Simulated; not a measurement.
The numbers below are computed, except where a source is named.
All-electron atom: Sg+ in [Rn] 5f14 6d3 7s2. Code: a radial shooting solver on a logarithmic mesh with Libxc functionals. Model: Dirac Kohn-Sham, PBEsol, spin-unpolarised, spherical densities, finite nucleus; open shells fill j = l - 1/2 first; Fermi nuclear charge, rms radius 5.97 fm (estimated from 0.836 A^(1/3) + 0.57 fm).

Spin-orbit splittings of the eigenvalues, e(l+1/2) - e(l-1/2), with zeta = 2 splitting/(2l+1) and mean radii in bohr:

| shell | occ. | splitting (eV) | zeta (eV) | <r> j=l-1/2 | <r> j=l+1/2 |
|---|---|---|---|---|---|
| 2p | 6 | 7967 | 5311 | 0.03523 | 0.04757 |
| 3p | 6 | 1902 | 1268 | 0.1093 | 0.1313 |
| 3d | 10 | 346.8 | 138.7 | 0.1122 | 0.1184 |
| 4p | 6 | 529.6 | 353.0 | 0.2489 | 0.2899 |
| 4d | 10 | 90.28 | 36.11 | 0.2821 | 0.2934 |
| 4f | 14 | 25.91 | 7.402 | 0.2738 | 0.2791 |
| 5p | 6 | 144.7 | 96.44 | 0.5179 | 0.6018 |
| 5d | 10 | 21.01 | 8.406 | 0.6470 | 0.6741 |
| 5f | 14 | 3.701 | 1.057 | 0.8531 | 0.8773 |
| 6p | 6 | 25.14 | 16.76 | 1.182 | 1.442 |
| 6d | 3 | 1.564 | 0.6255 | 2.092 | 2.249 |

The run behind this took 0.24 s (wall time) on one thread (processor not recorded).
